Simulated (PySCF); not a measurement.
## NMR parameters of Zr(C5H4SMe)Cl3

Zr(C5H4SMe)Cl3, C6H7Cl3SZr, point group C1.

Geometry:
| atom | x (Å) | y (Å) | z (Å) |
| --- | --- | --- | --- |
| Zr1 | 0.135 | 0.149 | -1.700 |
| C2 | -0.330 | -0.593 | 0.619 |
| S3 | -1.926 | -0.200 | 1.216 |
| C4 | -1.665 | 1.442 | 1.909 |
| C5 | 0.862 | 0.180 | 0.671 |
| C6 | 1.866 | -0.519 | -0.048 |
| C7 | 1.302 | -1.714 | -0.545 |
| C8 | -0.056 | -1.762 | -0.144 |
| H9 | -2.644 | 1.759 | 2.292 |
| H10 | -1.338 | 2.147 | 1.132 |
| H11 | -0.948 | 1.414 | 2.742 |
| H12 | 0.983 | 1.146 | 1.156 |
| H13 | 2.887 | -0.176 | -0.212 |
| H14 | 1.811 | -2.455 | -1.161 |
| H15 | -0.774 | -2.544 | -0.385 |
| Cl16 | 1.809 | 0.139 | -3.353 |
| Cl17 | -0.311 | 2.456 | -1.352 |
| Cl18 | -1.718 | -0.852 | -2.759 |

GIAO calculations in PySCF 2.14.0 with density-fitted response routines on the PBE0-D3(BJ)/def2-SVP structure: isolated species, scalar relativity only through the core potential, equivalent atoms averaged; basis pcSseg-1 (def2-TZVP on Zr).

(1) Give the isotropic shieldings (ppm) with KT2, PBE0.

(2) And the chemical shifts, against references computed in the same way?

(3) Which part of the shielding of Cl16/Cl17/Cl18 depends on the functional?

Answers

(1) 
| atoms | environment | KT2 | PBE0 |
| --- | --- | --- | --- |
| Cl16/Cl17/Cl18 | chlorine bonded to Zr | 467 | 501 |
| S3 | sulfur bonded to 2 C | 486 | 496 |
| C2 | carbon bonded to 2 C, S, Zr | 56.6 | 48.3 |
| C6/C7 | carbon bonded to 2 C, Zr, H | 72.3 | 64.0 |
| C5/C8 | carbon bonded to 2 C, Zr, H | 78.2 | 70.1 |
| C4 | carbon bonded to S, 3 H | 164.7 | 166.6 |
| H13/H14 | hydrogen on a carbon bonded to 2 C, Zr | 24.94 | 24.83 |
| H12/H15 | hydrogen on a carbon bonded to 2 C, Zr | 25.07 | 24.94 |
| H9/H10/H11 | hydrogen on a carbon bonded to S | 28.64 | 28.75 |
| HOMO–LUMO gap (eV) | – | 2.89 | 4.72 |

(2) 
| atoms | nucleus, reference | KT2 | PBE0 |
| --- | --- | --- | --- |
| Cl16/Cl17/Cl18 | 35Cl, HCl | 476 | 442 |
| S3 | 33S, CS2 | 33 | -1 |
| C2 | 13C, TMS | 126.7 | 136.1 |
| C6/C7 | 13C, TMS | 111.0 | 120.4 |
| C5/C8 | 13C, TMS | 105.0 | 114.3 |
| C4 | 13C, TMS | 18.5 | 17.8 |
| H13/H14 | 1H, TMS | 6.24 | 6.43 |
| H12/H15 | 1H, TMS | 6.11 | 6.33 |
| H9/H10/H11 | 1H, TMS | 2.54 | 2.52 |

(3) Diamagnetic: KT2 1151, PBE0 1149 ppm; paramagnetic: KT2 -684, PBE0 -648 ppm. The diamagnetic part, set mainly by inner electrons, hardly moves; the paramagnetic part goes with low-lying magnetically allowed excitations and carries the spread.

Zr is described by an effective core potential, so it has no shielding of its own here; spin–orbit effects on the atoms bonded to it, which can be large, are absent, and the values of these neighbours are rough. The averaged Cl atoms aren't alike in the static structure (σ from 396 to 523 ppm); the average presumes fast exchange among these sites.

Wall time of the runs with 18 atoms in the input: KT2/pcSseg-1 Zr:def2-TZVP NMR shielding, 2 min; PBE0/pcSseg-1 Zr:def2-TZVP NMR shielding, 2.3 min. They ran on one thread of Arm Neoverse V2. This isn't a like-for-like benchmark. The hosts were shared with other jobs.
